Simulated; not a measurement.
Kinetic energies: the exact non-interacting value of the Kohn-Sham orbitals and orbital-free approximations, as 100 (|E| - |E exact|)/|E exact|, negative where the magnitude is too small. Species: Tc+ [Kr] 4d5 5s1; Se+ [Ar] 3d10 4s2 4p3. Method: non-relativistic Kohn-Sham, PBE, spin-polarised, spherical densities, point nucleus; computed with a radial shooting solver on a logarithmic mesh with Libxc functionals. Every spin shell is full or empty, so the densities are truly spherical. Functionals are evaluated on that one density, not self-consistently.

| functional | Tc+ | Se+ |
|---|---|---|
| exact (hartree) | 4204.27 | 2399.41 |
| Thomas-Fermi | -5.53 | -6.01 |
| von Weizsacker | -56.29 | -52.71 |
| TF + vW | +38.18 | +41.28 |
| TF + vW/9 | -0.67 | -0.76 |
| LC94 | +0.08 | 0.00 |
| revAPBEK | +0.34 | +0.31 |
| Thakkar | -0.50 | -0.49 |
| PG1 | +16.05 | +17.62 |
| DePristo-Kress | -0.06 | -0.10 |
| Ernzerhof | -0.36 | -0.40 |

Timing: of two timed runs behind this, the shorter took 0.18 s of wall time and the longer 0.2 s, on one thread (processor not recorded).
